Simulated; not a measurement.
A structure relaxed at PBE0-D4/def2-TZVP, charge 0, multiplicity 1:

```json
{"atom": "C1", "x (Å)": "1.426", "y (Å)": "0.389", "z (Å)": "-0.465"}
{"atom": "N2", "x (Å)": "0.002", "y (Å)": "0.328", "z (Å)": "-0.194"}
{"atom": "C3", "x (Å)": "-0.795", "y (Å)": "-0.108", "z (Å)": "-1.325"}
{"atom": "Sn4", "x (Å)": "-0.582", "y (Å)": "-0.200", "z (Å)": "1.620"}
{"atom": "F5", "x (Å)": "-0.393", "y (Å)": "-2.014", "z (Å)": "2.155"}
{"atom": "F6", "x (Å)": "0.381", "y (Å)": "0.780", "z (Å)": "2.921"}
{"atom": "F7", "x (Å)": "-2.426", "y (Å)": "0.166", "z (Å)": "1.839"}
{"atom": "H8", "x (Å)": "1.852", "y (Å)": "-0.578", "z (Å)": "-0.764"}
{"atom": "H9", "x (Å)": "1.970", "y (Å)": "0.755", "z (Å)": "0.408"}
{"atom": "H10", "x (Å)": "1.599", "y (Å)": "1.100", "z (Å)": "-1.281"}
{"atom": "H11", "x (Å)": "-1.858", "y (Å)": "-0.102", "z (Å)": "-1.075"}
{"atom": "H12", "x (Å)": "-0.526", "y (Å)": "-1.111", "z (Å)": "-1.685"}
{"atom": "H13", "x (Å)": "-0.649", "y (Å)": "0.596", "z (Å)": "-2.152"}
```

**Question.** Give its formula and SMILES.

**Answer.** C2H6F3NSn, `C[N](C)[Sn]([F])([F])[F]`.

**Question.** Point group (tolerance 0.08 Å, 0.16 Å for H)?

**Answer.** Cs.

**Question.** Summarise the bond lengths by kind.

**Answer.** 2 × C–N 1.451 Å; 6 × C–H 1.092 to 1.099 Å; 1 × N–Sn 1.978 Å; 3 × F–Sn 1.893 to 1.901 Å.

All numbers were calculated with an electronic-structure code.

Wall-clock times of runs on this molecule (13 atoms): PBE0-D4/def2-TZVP relaxation, 23 s; PBE0-D4/def2-TZVP vibrational analysis, 1.9 min. They ran on one NVIDIA H100 GPU, with 2 threads of AMD EPYC 7R13. The hosts and some GPUs were shared with other jobs. The program was a development build.
